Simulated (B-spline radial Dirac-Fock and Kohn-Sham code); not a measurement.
## Bh⁷⁺: photoemission with 398 eV photons

System: bohrium as Bh⁷⁺, configuration 1s2 2s2 2p6 3s2 3p6 3d10 4s2 4p6 4d10 4f14 5s2 5p6 5d10 5f14 6s2 6p6 (predicted ground configuration).

Method: Dirac-Hartree-Slater photoionisation with all multipoles and Dirac-Fock thresholds. Computed with a B-spline atomic structure program. The asymmetry parameter β is from the dipole term alone. Kinetic energies are from the vacuum level.

| subshell | electrons | binding (eV) | kinetic (eV) | σ (kb) | β |
| --- | --- | --- | --- | --- | --- |
| O4 (5d3/2) | 4 | 328.6 | 69.42 | 101 | -0.12 |
| O5 (5d5/2) | 6 | 306.2 | 91.83 | 171 | -0.78 |
| O6 (5f5/2) | 6 | 133.7 | 264.3 | 153 | -0.57 |
| O7 (5f7/2) | 8 | 129.7 | 268.3 | 233 | -0.43 |
| P1 (6s) | 2 | 196.3 | 201.7 | 21.6 | -0.25 |
| P2 (6p1/2) | 2 | 159.4 | 238.6 | 24.3 | 0.62 |
| P3 (6p3/2) | 4 | 127.7 | 270.3 | 57.4 | -0.18 |

Branching ratios of the spin-orbit partners (statistical value in brackets): 5d 1.69 (1.50), 5f 1.53 (1.33), 6p 2.36 (2.00).
